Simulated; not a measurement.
Basis sets compared for fac-Mo(C2H4)3(CO)3 (C₉H₁₂MoO₃). Charge 0, multiplicity 1. Geometry PBE-D4/def2-SVP. The program on 4 threads of Intel Xeon on a shared host; times are rough, and most runs start from earlier orbitals.

| atom | x (Å) | y (Å) | z (Å) |
| --- | --- | --- | --- |
| Mo1 | 0.380 | 0.250 | 0.241 |
| C2 | -0.912 | 0.799 | -1.725 |
| C3 | -1.017 | 1.924 | -0.917 |
| H4 | -0.202 | 0.789 | -2.566 |
| H5 | -1.735 | 0.070 | -1.777 |
| H6 | -1.911 | 2.102 | -0.299 |
| H7 | -0.383 | 2.807 | -1.091 |
| C8 | 1.711 | -0.518 | 1.499 |
| O9 | 2.518 | -0.930 | 2.234 |
| C10 | 0.299 | -1.929 | -0.798 |
| C11 | 1.406 | -1.313 | -1.371 |
| H12 | 0.435 | -2.658 | 0.016 |
| H13 | -0.654 | -1.985 | -1.344 |
| H14 | 1.349 | -0.852 | -2.369 |
| H15 | 2.423 | -1.527 | -1.009 |
| C16 | 0.196 | 1.772 | 1.504 |
| O17 | 0.134 | 2.659 | 2.259 |
| C18 | -1.803 | -0.464 | 0.990 |
| C19 | -0.927 | -0.966 | 1.946 |
| H20 | -2.370 | 0.458 | 1.192 |
| H21 | -2.208 | -1.120 | 0.205 |
| H22 | -0.606 | -2.019 | 1.928 |
| H23 | -0.774 | -0.443 | 2.902 |
| C24 | 1.880 | 1.244 | -0.600 |
| O25 | 2.771 | 1.847 | -1.051 |

In the def2 sets Mo takes a core potential; there is no spin–orbit coupling.

Binding counts from free atoms (Mo septet, C triplet, H doublet, O triplet) in the same basis, without a counterpoise term.

| level | functions | energy (Eh) | HOMO (eV) | LUMO (eV) | binding per atom (eV) | wall time |
| --- | --- | --- | --- | --- | --- | --- |
| PBE-D4/def2-SVP | 259 | -643.0401 | -5.34 | -2.07 | 4.84 | 30 s |
| PBE0-D4/def2-SVP | 259 | -642.9952 | -6.23 | -1.23 | 4.67 | 45 s |

(1) Estimate the rows for PBE-D4/def2-TZVP (with forces), PBE0-D4/def2-TZVP.

Answers

(1) 
| level | functions | energy (Eh) | HOMO (eV) | LUMO (eV) | binding per atom (eV) | wall time |
| --- | --- | --- | --- | --- | --- | --- |
| PBE-D4/def2-TZVP (with forces) | 484 | -643.7144 | -5.45 | -2.22 | 4.79 | 93 s |
| PBE0-D4/def2-TZVP | 484 | -643.6642 | -6.28 | -1.34 | 4.62 | 2.8 min |
